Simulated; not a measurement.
Question: The mean radii <r> (bohr) of the occupied orbitals of an atom or ion are listed with their occupations. All-electron calculation, scalar-relativistic Kohn-Sham, BLYP, spin-polarised, spherical densities, finite nucleus; Fermi nuclear charge, rms radius of each element as measured or else 0.836 A^(1/3) + 0.57 fm. Program: a radial shooting solver on a logarithmic mesh with Libxc functionals.

orbital  occ.      <r>
1s down     1  0.01433
1s up       1  0.01433
2s up       1  0.06022
2s down     1  0.06022
2p up       3  0.05563
2p down     3  0.05563
3s up       1   0.1545
3s down     1   0.1545
3p up       3   0.1576
3p down     3   0.1576
3d up       5   0.1430
3d down     5   0.1429
4s up       1   0.3191
4s down     1   0.3192
4p up       3   0.3355
4p down     3   0.3356
4d up       5   0.3369
4d down     5   0.3371
4f up       1   0.3135

Name the element and its charge. Open shells, if any, are filled with parallel spins first.

Answer: Z = 89, actinium, charge +42: Ac42+ in [Kr] 4d10 4f1. The 1s radius gives Z: for a bare nucleus <r> = (2 gamma + 1)/(2Z) with gamma = sqrt(1 - (Z/c)^2), 0.01416 bohr for Z = 89, and screening makes it slightly larger (0.01433 here). The occupations add up to 47, and the charge is Z minus that.

Cost: the run behind this took 0.21 s on one thread (processor not recorded).
